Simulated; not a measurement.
Q: Name a neutral molecule of C, F, O and H with size of the dipole moment (PBE/def2-TZVPP) between 5.25 and 5.55 D and HOMO energy (B3LYP/def2-TZVPP) between -7.85 and -7.55 eV (PBE0-D4/def2-TZVP geometry).

A: `O=C(CC(=O)C(F)(F)F)c1ccccc1` (5.48 D, -7.72 eV). Other molecules can fit too; these were computed, each in one conformer that needn't be the lowest.

B3LYP here is the variant with VWN-RPA as its local correlation; programs differ in this.

Wall-clock time of a run on this molecule: PBE0-D4/def2-TZVP relaxation, 22 s. It ran on one NVIDIA H100 GPU, with 11 threads of AMD EPYC 7R13. Shared host; development build.
